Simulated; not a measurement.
Computed with an electronic-structure code on PBE0-D4/def2-TZVP structures; ΔE is electronic, products minus reactants. CCSD(T)/CBS adds triple-zeta CCSD(T) − MP2 to the extrapolated MP2 energy (def2 sets, frozen cores). DFT in def2-TZVPP. HSE06 is defined as in plane-wave codes. For Ge outer-core shells are correlated without core-valence functions, which leaves a few kJ/mol of doubt a bond. Scalar relativity is left out up to krypton. Each species was taken in one conformer, which may not be the lowest.

`[CH3][Ge][OH]` + `CCC` → `CCCC` + `[OH][GeH]`  (formal exchange of groups at a C–Ge bond)

`[CH3][Ge][OH]`:

```xyz
7

C     0.014    0.737   -0.465
Ge   -1.355   -0.429    0.418
O    -0.228   -1.660    1.069
H     0.733    1.096    0.280
H    -0.433    1.601   -0.959
H     0.569    0.158   -1.212
H     0.700   -1.503    0.869
```

`CCC`:

Cartesian coordinates in Å:
```
C 0.541 -1.001 -0.597
C 0.224 0.462 -0.338
C -0.707 0.659 0.847
H -0.370 -1.570 -0.804
H 1.022 -1.459 0.272
H 1.212 -1.123 -1.451
H 1.155 1.013 -0.166
H -0.226 0.903 -1.233
H -0.924 1.716 1.019
H -0.267 0.256 1.764
H -1.659 0.145 0.688
```

`CCCC`:

Z-matrix (Å, degrees):
```
C
C 1 1.519
H 1 1.094 2 111.1
H 1 1.092 2 111.7 3 120.2
H 1 1.094 2 111.1 3 -119.5
C 2 1.520 1 113.1 3 59.7
H 2 1.096 1 109.7 3 -62.3
H 2 1.096 1 109.7 3 -178.2
C 6 1.519 2 113.1 1 179.9
H 6 1.096 2 109.1 1 57.5
H 6 1.097 2 109.1 1 -57.7
H 9 1.094 6 111.1 2 59.7
H 9 1.094 6 111.1 2 -59.8
H 9 1.092 6 111.7 2 180.0
```

`[OH][GeH]`:

Z-matrix (Å, degrees):
```
O
Ge 1 1.791
H 1 0.961 2 111.5
H 2 1.599 1 92.3 3 180.0
```

```tsv
level	ΔE (kcal/mol)	difference from CCSD(T)/CBS
PBE-D4	9.9	-0.2
r2SCAN0-D4	9.8	-0.3
HSE06-D4	9.6	-0.5
ωB97X-V	9.0	-1.1
ωB97M-V	9.6	-0.5
PBE	10.1	0.0
r2SCAN0	10.0	-0.1
SCS-MP2/def2-QZVPP	9.8	-0.3
MP2/CBS(def2)	11.0	0.9
CCSD/CBS(def2)	9.9	-0.2
CCSD(T)/CBS	10.1	0
```

Largest T1 diagnostic among the species: 0.016.

In def2-TZVPP, CCSD(T) changes the Hartree–Fock value by +1.3 kcal/mol (the triples alone add +0.2 kcal/mol) and MP2 changes it by +2.2 kcal/mol. At CCSD(T), def2-SVP lies −4.7 kcal/mol from the extrapolated value and def2-TZVPP −0.5 kcal/mol.

CCSD(T)/CBS has its own doubt, a few kJ/mol and more with outer-core shells, so smaller differences from it don't rank the levels.

Wall-clock times of runs on species here (4 to 14 atoms): PBE0-D4/def2-TZVPP single point (4 runs), 1.1 to 3.2 s each on 2 threads; CCSD(T)/def2-SVP single point (4 runs), 1.1 to 6 s each on 2 threads; CCSD(T)/def2-TZVPP single point (4 runs), 2.4 to 55 s each on 2 threads, plus one NVIDIA H100 GPU for 2 of the runs; B97M-V/def2-TZVPP single point (4 runs), 2.8 to 9 s each on 2 threads; MP2/def2-QZVPP single point (2 runs), 3.5 to 22 s each on 2 threads, plus one NVIDIA H100 GPU for one of the runs; PBE0-D4/def2-TZVP vibrational analysis (4 runs), 14 s to 3.1 min each on 2 threads. The processor was AMD EPYC 7R13 (where recorded). Some hosts and some GPUs were shared, so the times are rough. The program was a development build.
